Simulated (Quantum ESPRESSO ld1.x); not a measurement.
The numbers below are computed, except where a source is named.
No4+, 98 electrons, occupied as [Xe] 4f14 5d10 5f12 6s1.5 6p6 7s0.5 (fractional occupations, a model configuration).

Code: ld1.x of Quantum ESPRESSO 7.5. Model: Dirac Kohn-Sham, relativistic LDA (MacDonald-Vosko exchange, VWN5 correlation), spin-unpolarised, spherical densities, point nucleus; open shells fill j = l - 1/2 first.

Energy parts (Ry):
total: -73375.99
kinetic: 96183.70
electron-nucleus: -195235.62
Hartree: 26599.19
exchange-correlation: -923.27

Orbitals (lengths in bohr, moments of r in powers of bohr; <r^-3> diverges for s and p1/2; r(max) is where P^2 peaks; r(90%) holds 90 % of the orbital's charge):
| orbital | occ. | eigenvalue (Ry) | <r^-3> | r(max) | r(90%) | <r^2> |
|---|---|---|---|---|---|---|
| 1s1/2 | 2 | -10935.1620 | - | 0.006643 | 0.0219 | 0.0001937 |
| 2s1/2 | 2 | -2131.6179 | - | 0.04125 | 0.0766 | 0.002804 |
| 2p1/2 | 2 | -2060.5178 | - | 0.02849 | 0.0658 | 0.001887 |
| 2p3/2 | 4 | -1591.2892 | 51140 | 0.03879 | 0.0812 | 0.003039 |
| 3s1/2 | 2 | -558.1778 | - | 0.1173 | 0.186 | 0.01825 |
| 3p1/2 | 2 | -526.3000 | - | 0.1079 | 0.179 | 0.01622 |
| 3p3/2 | 4 | -415.0857 | 13290 | 0.1281 | 0.207 | 0.02222 |
| 3d3/2 | 4 | -367.5975 | 2398 | 0.09749 | 0.184 | 0.01642 |
| 3d5/2 | 6 | -346.4689 | 1728 | 0.1027 | 0.192 | 0.01798 |
| 4s1/2 | 2 | -153.0113 | - | 0.2597 | 0.388 | 0.08289 |
| 4p1/2 | 2 | -138.2948 | - | 0.2549 | 0.388 | 0.08166 |
| 4p3/2 | 4 | -107.7843 | 3713 | 0.2929 | 0.443 | 0.1070 |
| 4d3/2 | 4 | -85.2996 | 643.5 | 0.2789 | 0.443 | 0.1035 |
| 4d5/2 | 6 | -79.9264 | 449.1 | 0.2893 | 0.458 | 0.1111 |
| 4f5/2 | 6 | -50.1337 | 118.0 | 0.2400 | 0.448 | 0.09913 |
| 4f7/2 | 8 | -48.6159 | 108.8 | 0.2444 | 0.455 | 0.1026 |
| 5s1/2 | 2 | -38.3958 | - | 0.5253 | 0.770 | 0.3341 |
| 5p1/2 | 2 | -32.2604 | - | 0.5352 | 0.798 | 0.3548 |
| 5p3/2 | 4 | -24.1502 | 980.2 | 0.6102 | 0.915 | 0.4657 |
| 5d3/2 | 4 | -15.3486 | 147.2 | 0.6421 | 1.01 | 0.5540 |
| 5d5/2 | 6 | -14.1472 | 100.5 | 0.6653 | 1.05 | 0.5982 |
| 6s1/2 | 1.5 | -8.3052 | - | 1.088 | 1.67 | 1.548 |
| 6p1/2 | 2 | -6.3889 | - | 1.168 | 1.84 | 1.863 |
| 6p3/2 | 4 | -4.9831 | 161.7 | 1.367 | 2.17 | 2.578 |
| 5f5/2 | 6 | -4.3071 | 15.71 | 0.7686 | 1.49 | 1.087 |
| 5f7/2 | 6 | -4.1141 | 14.10 | 0.7843 | 1.53 | 1.147 |
| 6d3/2 | 0 | -2.8423 | 15.30 | 1.715 | 2.89 | 4.420 |
| 6d5/2 | 0 | -2.7192 | 10.30 | 1.792 | 3.01 | 4.788 |
| 7s1/2 | 0.5 | -2.6858 | - | 2.439 | 3.66 | 7.549 |
| 7p1/2 | 0 | -2.1821 | - | 2.747 | 4.14 | 9.595 |
| 7p3/2 | 0 | -1.8994 | 35.24 | 3.148 | 4.65 | 12.24 |
| 6f5/2 | 0 | -1.2445 | 0.8311 | 3.217 | 5.28 | 14.79 |
| 6f7/2 | 0 | -1.2341 | 0.7952 | 3.262 | 5.33 | 15.12 |

The highest occupied level is 7s1/2 at -36.542 eV. The configuration is held as typed, so some empty levels lie below it. Summed over all electrons, <r^2> = 46.19 bohr^2, which gives a Langevin (diamagnetic) susceptibility term of -36.6 x 10^-6 cm^3/mol. The density falls to 0.001 e/bohr^3 at r = 3.48 bohr.

Time and hardware: the run behind this took 1.8 s on one thread (processor not recorded).
